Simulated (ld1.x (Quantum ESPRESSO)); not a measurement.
Which change was made? (Fm, TM)

```
Element                 : fermium
Generator               : ld1.x (Quantum ESPRESSO) 7.5
Type                    : norm-conserving Troullier–Martins (Kleinman–Bylander form)
Functional              : PW91
Relativity              : scalar-relativistic
Frozen core             : [Rn]
Valence charge          : 14
Reference configuration : 5f11 6d1 7s2 7p0
Partial waves           : 7s (bound): rc 2.55 bohr; 7p (bound, empty): rc 4.20 bohr; 6d (bound): rc 3.20 bohr; 5f (bound): rc 1.25 bohr
Local potential         : all-electron potential smoothed inside 2.65 bohr (lloc = -2)
Core correction         : Bessel-smoothed model core inside 1.00 bohr
```

Cutoffs, loose and tight: the cutoffs (Ry, on a coarse ladder) from which the occupation-weighted sum of valence levels, in a spherical-Bessel basis at the reference potential, stays within 10 and 1 mRy of its value at 400 Ry. They do not see the model core or the augmentation charge, which bear on the density cutoff. Test errors are all-electron minus pseudo excitation energies from the reference, over the configurations 5f12 6d0 7s2 7p0; 5f12 6d0 7s1 7p0; 5f12 6d0 7s0 7p0; 5f11 6d0 7s2 7p0; 5f10 6d0 7s0 7p0; 5f11 6d0 7s0 7p0; 5f12 6d0 7s0 7p2; variants that change the core or the reference have their own tests. The largest error is taken over the tests solved by every variant that gives reliable tests at all, those not shown here included: 5f10 6d0 7s0 7p0; 5f11 6d0 7s0 7p0; 5f11 6d0 7s2 7p0; 5f12 6d0 7s0 7p0; 5f12 6d0 7s0 7p2.

The base gives: outcome: generated; cutoff, loose: 180 Ry; cutoff, tight: 260 Ry; bound ghosts: none; largest test error (meV): -1970.

(1) After one change the result is: outcome: generated; cutoff, loose: 180 Ry; cutoff, tight: 260 Ry; bound ghosts: none; largest test error (meV): -5003. Which change was it?
A. wave 7s (bound): rc 2.55 bohr becomes 7s (bound): rc 1.68 bohr
B. reference 5f12 6d1 7s1 7p0
C. local potential the d channel
D. core [Xe] 4f14 5d10, valence charge 22; reference 5f12 6s2 6p6 6d0 7s2 7p0; waves now 6p (bound): rc 2.30 bohr; 6d (bound): rc 2.95 bohr; 5f (bound): rc 1.45 bohr; 6s (bound): rc 1.95 bohr; local potential the s channel; core correction none

Answers

(1) B. The others give: wave 7s (bound): rc 2.55 bohr becomes 7s (bound): rc 1.68 bohr → outcome: generated; cutoff, loose: 230 Ry; cutoff, tight: over 300 Ry; bound ghosts: s; largest test error (meV): -2679 | core [Xe] 4f14 5d10, valence charge 22; reference 5f12 6s2 6p6 6d0 7s2 7p0; waves now 6p (bound): rc 2.30 bohr; 6d (bound): rc 2.95 bohr; 5f (bound): rc 1.45 bohr; 6s (bound): rc 1.95 bohr; local potential the s channel; core correction none → outcome: failed: run_pseudo: Errors in PS-KS equation | local potential the d channel → outcome: generated; cutoff, loose: 180 Ry; cutoff, tight: 260 Ry; bound ghosts: s; largest test error (meV): -1792.

Time and hardware: 5 timed runs behind this (1 unconverged or failed) lasted 0.71 to 3 s of wall time each (median 2.5 s), on one thread (processor not recorded).
